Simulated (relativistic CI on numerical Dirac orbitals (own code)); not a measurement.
Calculated levels, Ac XX

Calculated at this level of theory: Dirac-Coulomb-Breit CI, orbitals from a KLI potential per configuration, model QED, unscaled Slater integrals (own radial code, finite nucleus).

CI space (outside the closed core [Kr] 4d10 4f14): 5s2 5p6 5d2, 5s2 5p6 5d 5f, 5s2 5p5 5d3, 5s2 5p6 5d 6s, 5s2 5p6 5d 5g, 5s 5p6 5d3, 5s2 5p5 5d2 5f, 5s2 5p6 5d 6p, 5s2 5p6 5f 6s, 5s2 5p6 6s 6p, 5s2 5p6 5d 6d, 5s2 5p6 5f2, 5s2 5p5 5f3, 5s2 5p6 6s2, 5s2 5p5 5f 6s2, 5s2 5p6 5f 6p, 5s2 5p5 5f2 6p. Double excitations out of closed p, d and f shells are left out; levels of such configurations are missing from the list, as are those of other unlisted configurations, and high levels can miss mixing partners.

The lowest level is 5s2 5p6 5d2 3F_2, with 77 % of that term; Hund's rules for 5s2 5p6 5d2 give 3F with J = 2, in agreement.

```tsv
No.	Configuration	Term	J	E (eV)	%	Landé g
1	5s2 5p6 5d2	3F	2	0.000	77	0.751
2	5s2 5p6 5d2	3P	0	4.422	78	
3	5s2 5p6 5d2	3F	3	7.479	99	1.082
4	5s2 5p6 5d2	3P	2	9.604	49	1.186
5	5s2 5p6 5d2	1G	4	10.159	58	1.103
6	5s2 5p6 5d2	3P	1	10.265	99	1.500
7	5s2 5p6 5d2	3F	4	16.805	58	1.145
8	5s2 5p6 5d2	3P	2	18.212	48	1.225
9	5s2 5p6 5d2	1S	0	23.950	78	
10	5p5 5d3(4F)	5F°	2	89.094	26	1.130
11	5p5 5d3(4F)	5D°	1	89.715	38	0.994
12	5p5 5d3(4F)	5D°	0	90.790	71	
13	5p5 5d3(2D)	3F°	3	91.981	21	1.086
14	5p5 5d3(4F)	5D°	3	94.784	34	1.312
15	5p5 5d3(4P)	5S°	2	95.633	39	1.691
16	5p5 5d3(4F)	5F°	4	95.959	36	1.241
17	5p5 5d3(2G)	3F°	2	96.892	43	1.032
18	5p5 5d3(4F)	5D°	1	97.464	39	0.912
19	5p5 5d3(4F)	5G°	5	97.943	30	1.209
20	5p5 5d3(2H)	3G°	3	98.121	43	0.999
21	5p5 5d3(2G)	3F°	4	98.255	33	1.179
22	5p5 5d3(4P)	3P°	0	98.818	50	
23	5p5 5d3(2G)	3H°	6	99.001	45	1.159
24	5p5 5d3(4F)	3G°	4	100.176	29	1.126
25	5p5 5d3(4F)	3G°	3	100.582	23	1.188
26	5p5 5d3(2P)	3S°	1	100.638	34	1.619
27	5p5 5d3(4P)	3D°	2	100.686	30	1.205
28	5p5 5d3(2G)	3G°	5	102.614	35	1.121
29	5p5 5d3(4P)	5D°	4	103.008	40	1.222
30	5p5 5d3(2F)	3G°	4	103.803	26	1.203
31	5p5 5d3(4P)	3P°	2	103.867	31	1.354
32	5p5 5d3(2H)	3G°	3	103.986	57	0.822
33	5p5 5d3(4F)	5F°	5	104.679	30	1.200
34	5p5 5d3(2F)	3D°	2	104.729	37	1.191
35	5p5 5d3(4F)	5G°	6	105.715	52	1.184
36	5s2 5p6 5d 6s	3D	1	105.860	100	0.497
37	5p5 5d3(2G)	3F°	2	106.136	30	1.082
38	5p5 5d3(2D)	3D°	3	106.244	36	1.267
39	5s2 5p6 5d 6s	3D	2	106.319	67	1.111
40	5p5 5d3(4P)	3D°	3	106.461	27	1.191
41	5p5 5d3(2D)	3P°	1	106.734	67	1.461
42	5p5 5d3(4F)	3F°	2	107.191	18	1.020
43	5p5 5d3(2H)	3H°	5	107.192	36	1.133
44	5p5 5d3(2D)	3F°	4	107.389	39	1.137
45	5p5 5d3(2H)	3I°	7	107.612	100	1.141
```

Energies count from the lowest computed level; ° marks odd parity. Percentages are summed over parent terms; the parents shown are those of the largest component, closed shells are left out there.

The mean weight of the leading LS term, summed over parents, in these 45 levels is 48 %, and that of the leading jj configuration (from the same eigenvectors) 85 %, so jj coupling describes them better and the LS labels are nominal.

At this charge energies of transitions that change n are usually good to better than 1 %, and those within a shell (Δn = 0) to a few per cent. Terms inside the open d or f shell come out 10 to 20 % too wide with unscaled integrals.

LS names give the leading component of a level, which can be under half, so a name can repeat, a term be missing and a line seem to break the LS rules.

The run behind this took 2 s (wall time) on one thread of Arm Neoverse V2. The host was shared, so the time is rough.
